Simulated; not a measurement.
Ionisation ladder of uranium, from U LXVII to U LXXXVIII. Each ion is in the ground configuration listed by NIST, and IE = E(next ion) - E(this ion). Method: scalar-relativistic Kohn-Sham, BLYP, spin-polarised, spherical densities, finite nucleus; open shells are filled with parallel spins first (spin-orbit coupling, left out, can overturn this in heavy ions); Fermi nuclear charge, rms radius 5.8571 fm; computed with a radial shooting solver on a logarithmic mesh with Libxc functionals.

species     configuration  IE, Delta-SCF (eV)  <r> HOMO (bohr)  IE, NIST (eV)    kind  error (eV)
U LXVII          [Ar] 3d8              7813.3            0.132           7730  theory       +83.3
U LXVIII         [Ar] 3d7              7984.2            0.131           7910  theory       +74.2
U LXIX           [Ar] 3d6              8155.5            0.131           8090  theory       +65.5
U LXX            [Ar] 3d5              8376.2            0.130           8260  theory      +116.2
U LXXI           [Ar] 3d4              8553.6            0.129           8650  theory       -96.4
U LXXII          [Ar] 3d3              8731.9            0.128           8830  theory       -98.1
U LXXIII         [Ar] 3d2              8910.9            0.127           9030  theory      -119.1
U LXXIV          [Ar] 3d1              9090.1            0.127           9210  theory      -119.9
U LXXV               [Ar]              9994.3            0.141           9720  theory      +274.3
U LXXVI      [Ne] 3s2 3p5             10152.6            0.141           9870  theory      +282.6
U LXXVII     [Ne] 3s2 3p4             10308.5            0.140          10040  theory      +268.5
U LXXVIII    [Ne] 3s2 3p3             10513.8            0.140          10200  theory      +313.8
U LXXIX      [Ne] 3s2 3p2             10675.5            0.139          11410  theory      -734.5
U LXXX       [Ne] 3s2 3p1             10834.3            0.139          11600  theory      -765.7
U LXXXI          [Ne] 3s2             12030.4            0.137          11990  theory       +40.4
U LXXXII         [Ne] 3s1             12210.0            0.137          12160  theory       +50.0
U LXXXIII            [Ne]               26299           0.0524          25260  theory     +1038.8
U LXXXIV     [He] 2s2 2p5               26729           0.0522          25680  theory     +1049.0
U LXXXV      [He] 2s2 2p4               27151           0.0519          26150  theory     +1001.4
U LXXXVI     [He] 2s2 2p3               27720           0.0516          26590  theory     +1129.8
U LXXXVII    [He] 2s2 2p2               28161           0.0514          31060  theory     -2899.0
U LXXXVIII   [He] 2s2 2p1               28594           0.0511          31640  theory     -3046.4

Reference values: NIST Atomic Spectra Database (exp. = measured, semi-emp. = semi-empirical, theory = theoretical value adopted there). The ionisation energy per charge of the ion left behind rises most, in proportion, at U LXXXIII ([Ne]), from 148.90 to 316.85 eV. Open shells are spherical and high-spin; term and fine-structure splittings are not resolved. Spin-orbit splitting is averaged out at the scalar-relativistic level.

Cost: 23 timed runs behind this took 0.06 to 0.15 s of wall time each (median 0.12 s), on one thread (processor not recorded).
